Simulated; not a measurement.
Consider the formal exchange of groups at a B–C bond: `BCS[SiH](F)Cl` + `B[SiH2]O` → `BB[SiH2]O` + `CS[SiH](F)Cl`.

Program: an electronic-structure code. Geometries: PBE0-D4/def2-TZVP. ΔE: electronic, gas phase. CBS: MP2 limit from def2 TZ/QZ plus the TZ coupled-cluster correction, frozen cores. Each species was taken in one conformer, which may not be the lowest. Close contacts that the SMILES don't draw, and that count in the energies: S···B 2.11 Å in `BCS[SiH](F)Cl`; H···B 1.34 Å in `BB[SiH2]O`.

```
        species  CCSD(T)/CBS(def2) energy (Eh)
`BCS[SiH](F)Cl`                    -1312.41493
     `B[SiH2]O`                     -392.05150
    `BB[SiH2]O`                     -417.43624
 `CS[SiH](F)Cl`                    -1287.03339
```

Work out ΔE.

ΔE = (-417.43624) + (-1287.03339) − (-1312.41493) − (-392.05150) = -0.00320 Eh = -0.09 eV.

Largest T1 diagnostic among the species: 0.012.

The D4 term adds +0.04 eV with B3LYP and +0.02 eV with PBE0; it sums over pairs of atoms, weighted by their polarisabilities, and B3LYP, whose exchange is more repulsive, gets the larger term. At CCSD(T), def2-SVP lies +0.18 eV from the extrapolated value and def2-TZVPP +0.07 eV. From r2SCAN to r2SCAN0 (25 % exact exchange), in def2-TZVPP and without D4, ΔE moves by +0.06 eV.

B3LYP here is the variant with VWN-RPA as its local correlation; programs differ in this.

Wall times of runs on species here (8 to 11 atoms): CCSD(T)/def2-SVP single point (4 runs), 1.2 to 9.5 s each; PBE0-D4/def2-TZVPP single point (4 runs), 2 to 6 s each; CCSD(T)/def2-TZVPP single point (4 runs), 22 s to 6.4 min each; PBE0-D4/def2-TZVP vibrational analysis (4 runs), 49 s to 4.2 min each. They ran on 2 to 4 threads of Arm Neoverse V1 or Arm Neoverse V2. The hosts were shared with other jobs. The program was a development build.
